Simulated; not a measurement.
Reactions of `NB1CC1Br`.

Gas-phase electronic energies from the program, PBE0-D4/def2-TZVP geometries. CCSD(T)/CBS adds triple-zeta CCSD(T) − MP2 to the extrapolated MP2 energy (def2 sets, frozen cores). This one scheme is used for every species, atoms too. No spin–orbit coupling; open shells (•) take unrestricted orbitals. Spin–orbit coupling would lower the free atoms: a little for B, C; clearly for Br. For Br outer-core shells are correlated without core-valence functions, so the limit isn't a true one: a few kJ/mol of doubt a bond, and 10 to 20 or more in all where bonds break to atoms. Scalar relativity is left out up to krypton. One conformer a species, not always the lowest.

**Question.** Order these by ΔE at CCSD(T)/CBS, lowest first. (Estimate.)
A. `NB1CC1Br` + H₂ → `BrC1BC1` + NH₃
B. `NB1CC1Br` + HBr → `BrB1CC1Br` + NH₃
C. `NB1CC1Br` → B• + Br• + 2 C• + 5 H• + N•
D. `NB1CC1Br` + H₂O → `OB1CC1Br` + NH₃

**Answer.** D (+1.8 kcal/mol), B (+11.8 kcal/mol), A (+26.6 kcal/mol), C (+907.4 kcal/mol).

Largest T1 diagnostic: 0.014, for B•.

Wall-clock times of runs on species here: PBE0-D4/def2-TZVP relaxation (8 runs), 0.15 to 47 s each. They ran on 2 to 4 threads of various AMD EPYC, Arm Neoverse and Intel Xeon processors (where recorded). Some shared hosts; development build.
